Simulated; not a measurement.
Compare A (`O=CS[SiH2]O`) with its isomer B (`O=C[SiH](O)S`).

Gas-phase electronic energies from the program, PBE0-D4/def2-TZVP geometries. CCSD(T)/CBS adds triple-zeta CCSD(T) − MP2 to the extrapolated MP2 energy (def2 sets, frozen cores). DFT in def2-TZVPP. B3LYP here is the variant with VWN-RPA as its local correlation; programs differ in this. One conformer a species, not always the lowest.

Q: Which isomer does CCSD(T)/CBS put lower? Give the gap. (Estimate.)

A: the program gave: A, by 22.4 kJ/mol.

Q: Give E(B) − E(A) in kJ/mol with B2PLYP, CCSD(T)/def2-TZVPP, CCSD/def2-TZVPP, PBE-D4, HF/def2-TZVPP, MP2/def2-TZVPP, B3LYP. (Best estimate.)

A: the program gave: B2PLYP 27.4, CCSD(T)/def2-TZVPP 23.1, CCSD/def2-TZVPP 18.6, PBE-D4 33.9, HF/def2-TZVPP 15.2, MP2/def2-TZVPP 29.1, B3LYP 26.0. None reverses the order clearly.

Largest T1 diagnostic: 0.016.

In def2-TZVPP, CCSD(T) changes the Hartree–Fock value by +7.9 kJ/mol (the triples alone add +4.5 kJ/mol) and MP2 changes it by +13.9 kJ/mol. From PBE to PBE0 (25 % exact exchange), in def2-TZVPP and without D4, E(B) − E(A) moves by −4.7 kJ/mol.

Wall-clock times of runs on species here (9 atoms): PBE-D4/def2-TZVPP single point (2 runs), 1.6 to 3.7 s each; CCSD(T)/def2-TZVPP single point (2 runs), 59 s to 2.8 min each. They ran on 4 threads of Arm Neoverse N1 or Intel Xeon Platinum 8488C. The hosts were shared, and the program was a development build.
